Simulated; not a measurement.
Mean bond length (Å) of eight silicon and germanium compounds: PBE-D3(BJ) beside B3LYP-D3(BJ), computed with an electronic-structure code for isolated molecules in the bases named; differences from unrounded values. The eight are the first of their class met in an unordered collection, after screening for sound electronic states; none was chosen by its value. Each level has its own optimised geometry.

| molecule | basis | B3LYP-D3(BJ) | PBE-D3(BJ) | difference |
|---|---|---|---|---|
| C4H10OSi, SMILES C[C@@]1([SiH3])CCO1 | def2-SVP | 1.351 | 1.359 | 0.008 |
| C₂H₃Cl₂FSi, SMILES FC([SiH3])=C(Cl)Cl | def2-SVP | 1.564 | [?] | [?] |
| CH3ClF2OSi, SMILES OC[Si](F)(F)Cl | def2-SVP | 1.468 | 1.478 | 0.009 |
| CH3Cl2NSi2, SMILES Cl[Si]1(Cl)N=C[SiH2]1 | def2-SVP | 1.732 | [?] | [?] |
| C4H7ClSi, SMILES C[SiH2]C=C=CCl | def2-SVP | 1.386 | [?] | [?] |
| C₂H₁₀O₂Si₂, SMILES C(C)([SiH2]O)[SiH2]O | def2-SVP | 1.399 | 1.409 | 0.010 |
| Si(OMe)(SiH3) (CH6OSi2), SMILES CO[Si][SiH3] (connectivity only; charge and spin as stated), neutral, multiplicity 1 | def2-SVP | 1.481 | 1.492 | 0.010 |
| Ge(F)3(SH) (F₃GeHS), SMILES [Ge]([F])([F])([F])[SH] | def2-SVP | 1.741 | 1.753 | 0.011 |

Q: Some entries are withheld; supply them. (An estimate is asked for; the answer gives what the named calculation found.)

A: 
- C4H7ClSi, SMILES C[SiH2]C=C=CCl, PBE-D3(BJ): 1.393
- C4H7ClSi, SMILES C[SiH2]C=C=CCl, difference: 0.008
- CH3Cl2NSi2, SMILES Cl[Si]1(Cl)N=C[SiH2]1, PBE-D3(BJ): 1.742
- CH3Cl2NSi2, SMILES Cl[Si]1(Cl)N=C[SiH2]1, difference: 0.010
- C₂H₃Cl₂FSi, SMILES FC([SiH3])=C(Cl)Cl, PBE-D3(BJ): 1.572
- C₂H₃Cl₂FSi, SMILES FC([SiH3])=C(Cl)Cl, difference: 0.007

PBE-D3(BJ) lies below B3LYP-D3(BJ) in 0 and above it in 8 of the eight; the mean signed difference is 0.009 and the largest 0.011 Å.
